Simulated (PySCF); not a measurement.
Zero-point energy (kcal/mol) of eight silicon and germanium compounds: PBE-D3(BJ) beside PBE0-D3(BJ), computed with PySCF for isolated molecules in the bases named; differences from unrounded values. The eight are the first of their class met in an unordered collection, after screening for sound electronic states; none was chosen by its value. Each level has its own optimised geometry.

```tsv
molecule	basis	PBE0-D3(BJ)	PBE-D3(BJ)	difference
C2H6ClFOSi, SMILES O[C@H]([Si@@H](Cl)F)C	def2-SVP	52.67	50.75	-1.92
CH6Cl2OSi2, SMILES C[Si](Cl)(Cl)[SiH2]O	def2-SVP	45.74	44.27	-1.47
Si(H)2(OH)(SMe) (CH₆OSSi), SMILES O[SiH2]SC	def2-SVP	44.28	42.78	-1.49
C3H8O2Si, SMILES C=C[Si@@H](O)OC	def2-SVP	68.30	65.92	-2.39
C2H7BrOSi, SMILES O(CC)[SiH2]Br	def2-SVP	56.32	54.39	-1.93
C₄H₁₀Si, SMILES C=C(C)[SiH2]C	def2-SVP	77.85	75.38	-2.47
C₃H₇ClSi, SMILES C[SiH2]/C=C/Cl	def2-SVP	54.80	53.02	-1.78
F3H3O3Si2, SMILES F[Si]([Si](O)(O)O)(F)F	def2-SVP	32.98	31.85	-1.13
```

PBE-D3(BJ) lies below PBE0-D3(BJ) in 8 and above it in 0 of the eight; the mean signed difference is -1.82 and the largest -2.47 kcal/mol.
